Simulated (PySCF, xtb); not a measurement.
Ge(H)(Me)2(OH) (C2H8GeO), SMILES [CH3][GeH]([CH3])[OH].

GFN2-xTB run with xtb 6.7.1 at its own geometry gives an orbital gap of 8.37 eV and a dipole moment of 2.52 D.

Geometry: PBE0-D3(BJ)/def2-SVP. This is a generated structure with no PubChem entry under its InChIKey; it may be hypothetical. Other conformers were not sampled.

What does B3LYP/def2-TZVP in PySCF give? (An estimate is asked for; the answer gives what the named calculation found.)

gap 7.99 eV (levels -7.64 and 0.34 eV), dipole 2.15 D.
